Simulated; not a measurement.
Species: Mc I. Configuration: [Rn] 5f13 6d9 7s2 7p5 (a chosen configuration; the ground configuration is not known).

Calculated with a radial shooting solver on a logarithmic mesh with Libxc functionals: Dirac Kohn-Sham, PBE, spin-unpolarised, spherical densities, point nucleus; open shells fill j = l - 1/2 first.

Energy parts (eV):
| part | energy |
|---|---|
| total | -1393729.07 |
| kinetic | 2131658.09 |
| electron-nucleus | -3992954.92 |
| Hartree | 487895.31 |
| exchange-correlation | -20327.54 |

Orbitals (lengths in bohr, moments of r in powers of bohr; r(max) is where P^2 peaks; r(90%) holds 90 % of the orbital's charge):
orbital,occ.,eigenvalue (eV),<r>,r(max),r(90%)
1s1/2,2,-208218.7,0.009182,0.004770,0.0177
2s1/2,2,-42935.57,0.03775,0.03245,0.0615
2p1/2,2,-41571.51,0.02917,0.02079,0.0517
2p3/2,4,-28812.21,0.04326,0.03350,0.0706
3s1/2,2,-11582.21,0.1009,0.09429,0.151
3p1/2,2,-10990.24,0.09337,0.08580,0.144
3p3/2,4,-7886.281,0.1185,0.1103,0.178
3d3/2,4,-7088.604,0.1008,0.08317,0.157
3d5/2,6,-6583.311,0.1075,0.08901,0.166
4s1/2,2,-3369.725,0.2169,0.2094,0.312
4p1/2,2,-3092.676,0.2129,0.2043,0.310
4p3/2,4,-2199.968,0.2584,0.2489,0.373
4d3/2,4,-1809.624,0.2494,0.2349,0.368
4d5/2,6,-1671.569,0.2611,0.2460,0.384
4f5/2,6,-1160.565,0.2401,0.2002,0.365
4f7/2,8,-1119.578,0.2455,0.2049,0.372
5s1/2,2,-914.5381,0.4272,0.4161,0.601
5p1/2,2,-792.1187,0.4343,0.4203,0.616
5p3/2,4,-530.8752,0.5215,0.5028,0.737
5d3/2,4,-364.2240,0.5473,0.5170,0.787
5d5/2,6,-328.2336,0.5720,0.5392,0.822
5f5/2,6,-129.4108,0.6437,0.5705,0.960
5f7/2,7,-121.3085,0.6582,0.5822,0.982
6s1/2,2,-189.6496,0.8518,0.8114,1.19
6p1/2,2,-143.9938,0.9028,0.8487,1.27
6p3/2,4,-83.5552,1.115,1.033,1.58
6d3/2,4,-31.5773,1.356,1.189,1.98
6d5/2,5,-26.0082,1.443,1.253,2.11
7s1/2,2,-22.4745,1.948,1.742,2.79
7p1/2,2,-11.3856,2.305,1.975,3.38
7p3/2,3,-4.5508,3.234,2.648,4.85

The highest occupied level is 7p3/2 at -4.551 eV. Summed over all electrons, <r^2> = 100.3 bohr^2, which gives a Langevin (diamagnetic) susceptibility term of -79.4 x 10^-6 cm^3/mol.

Cost: the calculation behind this needed 0.24 s of wall time on one thread (processor not recorded).
